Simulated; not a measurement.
The numbers below are computed, except where a source is named.
Correlation energies from several functionals, in hartree. Species: Br20+ [Ne] 3s2 3p3; Li [He] 2s1. Level of theory: non-relativistic Kohn-Sham, exchange-only PBE, spin-polarised, spherical densities, point nucleus (a radial shooting solver on a logarithmic mesh with Libxc functionals). Every spin shell is full or empty, so the densities are truly spherical. Functionals are evaluated on that one density, not self-consistently.

functional     Br20+         Li
PW92         -1.5822   -0.15050
VWN5         -1.5891   -0.15118
Chachiyo     -1.5578   -0.14735
PBE         -0.63251  -0.050588
PBEsol      -0.75341  -0.064016
LYP         -0.72244  -0.053788
OP (B88)    -0.69223  -0.061814
TPSS        -0.63947  -0.048895
revTPSS     -0.64898  -0.051941
Tao-Mo      -0.58910  -0.034330

Cost: of two timed runs behind this, the shorter took 0.08 s of wall time and the longer 0.12 s, on one thread (processor not recorded).
